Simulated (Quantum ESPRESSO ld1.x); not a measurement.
All-electron atom: Cs42+ in [Ne] 3s2 3p1 (the NIST ground configuration). Method: scalar-relativistic Kohn-Sham, LDA (Slater exchange, Perdew-Wang correlation), spin-polarised, spherical densities, point nucleus; open shells are filled with parallel spins first; computed with ld1.x of Quantum ESPRESSO 7.5.

Unscreened Slater integrals over Kohn-Sham orbitals (hartree). They are taken over the spin-up orbitals. Empty in this configuration: 3d, 4s.

F0(4s,4s): 1.8117
F0(4s,3d): 2.2705
G2(4s,3d): 0.21646
F0(4s,3p): 2.2181
G1(4s,3p): 0.23746
F0(4s,3s): 2.2014
G0(4s,3s): 0.18144
F0(3d,3d): 3.9812
F2(3d,3d): 2.0741
F4(3d,3d): 1.3459
F0(3d,3p): 3.6647
F2(3d,3p): 1.7578
G1(3d,3p): 1.8227
G3(3d,3p): 1.2379
F0(3d,3s): 3.5915
G2(3d,3s): 1.3625
F0(3p,3p): 3.4835
F2(3p,3p): 1.7474
F0(3p,3s): 3.4180
G1(3p,3s): 2.2018
F0(3s,3s): 3.3658

Derived for the open shells (J is the average intra-shell exchange parameter used in DFT+U). 3p: J = F2/5 = 0.3495 hartree.

Cost: the run behind this took 0.62 s of wall time on one thread (processor not recorded).
